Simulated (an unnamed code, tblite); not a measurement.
Cost and result up the ladder for Ge(vinyl)F3 (C₂H₃F₃Ge) (9 atoms). Total charge 0; singlet. Geometry: PBE0-D4/def2-SVP.

```xyz
9

Ge    0.9374    0.2511    0.7726
C    -0.7955    0.2432   -0.0147
C    -1.0122   -0.4748   -1.1198
H    -1.5909    0.8312    0.4538
H    -0.2191   -1.0642   -1.5903
H    -1.9971   -0.4996   -1.5976
F     1.9929   -0.7700   -0.1228
F     0.9899   -0.3085    2.3953
F     1.6947    1.7916    0.8235
```

The unnamed code on 4 threads of Intel Xeon Platinum 8259CL on a shared host; xTB runs through tblite. Times are rough, summed over both states, and most runs start from the orbitals of an earlier one. PBE0-D4/def2-TZVP serves as the yardstick here, not as an exact answer. The other state is a doublet.

The xTB rows come from tblite. HSE06 is defined as in plane-wave codes, on full-range PBE exchange.

Raw xTB energies of ions are shifted by several eV.

```tsv
level	functions	vertical IE (eV)	difference from PBE0-D4/def2-TZVP (eV)
PBE-D4/def2-TZVP	221	11.46	-0.12
GFN1-xTB	35	16.16	4.58
GFN2-xTB	32	15.89	4.30
HSE06-D4/def2-TZVP	221	11.58	-0.01
PBE0-D4/def2-TZVP	221	11.59	0.00
```

Estimate how long each takes.

PBE-D4/def2-TZVP 10 s; HSE06-D4/def2-TZVP 14 s; PBE0-D4/def2-TZVP 17 s. On shared hardware such times vary by a factor of up to 3.
